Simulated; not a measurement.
Program: an electronic-structure code. Geometries: PBE0-D4/def2-TZVP. ΔE: electronic, gas phase. CCSD(T)/CBS is the MP2 limit (def2-TZVPP, def2-QZVPP) plus CCSD(T) − MP2 in def2-TZVPP, frozen cores. This one scheme is used for every species. DFT in def2-TZVPP. B3LYP here is the variant with VWN-RPA as its local correlation; programs differ in this. One conformer a species, not always the lowest.

`[AlH2][SiH2]C[SiH3]` + PH₃ → `[AlH2][SiH2]P` + `C[SiH3]`  (ligand exchange at the Si–C bond)

```json
{"level": "PBE-D4", "ΔE (kcal/mol)": "-3.2", "difference from CCSD(T)/CBS": "0.0"}
{"level": "r2SCAN-D4", "ΔE (kcal/mol)": "-3.2", "difference from CCSD(T)/CBS": "0.0"}
{"level": "PBE0-D4", "ΔE (kcal/mol)": "-3.2", "difference from CCSD(T)/CBS": "0.0"}
{"level": "B3LYP-D4", "ΔE (kcal/mol)": "-4.1", "difference from CCSD(T)/CBS": "-0.9"}
{"level": "ωB97X-V", "ΔE (kcal/mol)": "-3.2", "difference from CCSD(T)/CBS": "0.0"}
{"level": "ωB97M-V", "ΔE (kcal/mol)": "-1.9", "difference from CCSD(T)/CBS": "1.3"}
{"level": "B2PLYP", "ΔE (kcal/mol)": "-5.0", "difference from CCSD(T)/CBS": "-1.8"}
{"level": "PBE", "ΔE (kcal/mol)": "-4.6", "difference from CCSD(T)/CBS": "-1.4"}
{"level": "r2SCAN", "ΔE (kcal/mol)": "-3.5", "difference from CCSD(T)/CBS": "-0.3"}
{"level": "PBE0", "ΔE (kcal/mol)": "-4.4", "difference from CCSD(T)/CBS": "-1.2"}
{"level": "B3LYP", "ΔE (kcal/mol)": "-6.4", "difference from CCSD(T)/CBS": "-3.2"}
{"level": "HF/def2-TZVPP", "ΔE (kcal/mol)": "-8.1", "difference from CCSD(T)/CBS": "-4.9"}
{"level": "MP2/def2-TZVPP", "ΔE (kcal/mol)": "-2.8", "difference from CCSD(T)/CBS": "0.4"}
{"level": "SCS-MP2/def2-TZVPP", "ΔE (kcal/mol)": "-3.5", "difference from CCSD(T)/CBS": "-0.3"}
{"level": "CCSD/def2-TZVPP", "ΔE (kcal/mol)": "-3.6", "difference from CCSD(T)/CBS": "-0.4"}
{"level": "CCSD(T)/def2-TZVPP", "ΔE (kcal/mol)": "-2.9", "difference from CCSD(T)/CBS": "0.3"}
{"level": "HF/def2-QZVPP", "ΔE (kcal/mol)": "-8.0", "difference from CCSD(T)/CBS": "-4.8"}
{"level": "MP2/def2-QZVPP", "ΔE (kcal/mol)": "-3.0", "difference from CCSD(T)/CBS": "0.2"}
{"level": "SCS-MP2/def2-QZVPP", "ΔE (kcal/mol)": "-3.7", "difference from CCSD(T)/CBS": "-0.5"}
{"level": "HF/CBS(def2)", "ΔE (kcal/mol)": "-8.0", "difference from CCSD(T)/CBS": "-4.8"}
{"level": "MP2/CBS(def2)", "ΔE (kcal/mol)": "-3.1", "difference from CCSD(T)/CBS": "0.1"}
{"level": "CCSD/CBS(def2)", "ΔE (kcal/mol)": "-3.9", "difference from CCSD(T)/CBS": "-0.7"}
{"level": "CCSD(T)/CBS", "ΔE (kcal/mol)": "-3.2", "difference from CCSD(T)/CBS": "0"}
```

Largest T1 diagnostic among the species: 0.014.

The D4 term adds +2.3 kcal/mol with B3LYP and +1.2 kcal/mol with PBE0; it sums over pairs of atoms, weighted by their polarisabilities, and B3LYP, whose exchange is more repulsive, gets the larger term. In def2-TZVPP, CCSD(T) changes the Hartree–Fock value by +5.1 kcal/mol (the triples alone add +0.7 kcal/mol) and MP2 changes it by +5.3 kcal/mol.

CCSD(T)/CBS has its own doubt, a few kJ/mol and more with outer-core shells, so smaller differences from it don't rank the levels.

Wall-clock times of runs on species here (4 to 13 atoms): PBE-D4/def2-TZVPP single point (4 runs), 0.7 to 3.3 s each; B3LYP-D4/def2-TZVPP single point (4 runs), 0.85 to 6.5 s each; B97M-V/def2-TZVPP single point (3 runs), 2.4 to 5.5 s each; PBE0-D4/def2-TZVP relaxation (4 runs), 2.5 to 44 s each; CCSD(T)/def2-TZVPP single point (4 runs), 1 s to 2.3 min each; MP2/def2-QZVPP single point (2 runs), 13 to 29 s each. They ran on 2 to 4 threads of various Arm Neoverse and Intel Xeon processors (where recorded). Some hosts were shared, and the program was a development build.
